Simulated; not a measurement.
Species: WH2, charge 0, multiplicity 5. SMILES: [WH2]
Coordinates optimised at B3LYP-D3(BJ)/def2-TZVP:
```
W
H 1 1.7198
H 1 1.7198 2 113.18
```
Charge 0, spin multiplicity 5.

Wanted: atomisation energy, in kcal/mol. Conventions: no dispersion term unless named; def2 sets with scalar-relativistic core potentials past Kr; atomisation electronic, to H doublets and a quintet W atom (the multiplicity of its measured ground state); no spin-orbit coupling; 6-31G* and kin with 6d, 5d where marked; LANL2DZ with its own core potentials from Na on; open shells spin-unrestricted. Ab initio and DFT rows: single points at B3LYP-D3(BJ) geometries. The spin state of an ion or metal species was assumed, not searched. The quintet W atom is spin-contaminated (⟨S²⟩ 6.17 at B3LYP and 6.39 at PBE0, against 6 for a pure quintet), and its close-lying septet isn't compared here; were that lower at a level, the atomisation energy to it would be smaller.

```json
[
 {"species": "[WH2] (WH2) (quintet)", "coefficient": "-1", "E at B3LYP/6-31G* with LANL2DZ past Ar, Eh": "-68.85773", "E at PBE0/def2-TZVPD, Eh": "-68.14166"},
 {"species": "H atom", "coefficient": "+2", "E at B3LYP/6-31G* with LANL2DZ past Ar, Eh": "-0.50027", "E at PBE0/def2-TZVPD, Eh": "-0.50104"},
 {"species": "W atom (quintet)", "coefficient": "+1", "E at B3LYP/6-31G* with LANL2DZ past Ar, Eh": "-67.63346", "E at PBE0/def2-TZVPD, Eh": "-66.91000"}
]
```

 1 Eh = 627.5095 kcal/mol.

Compute it at each level from the table.


- B3LYP/6-31G* with LANL2DZ past Ar: the sum of coefficient times E is 0.22373 Eh, or 140.39 kcal/mol. Result: 140.4 kcal/mol.
- PBE0/def2-TZVPD: the sum of coefficient times E is 0.22958 Eh, or 144.06 kcal/mol. Result: 144.1 kcal/mol.
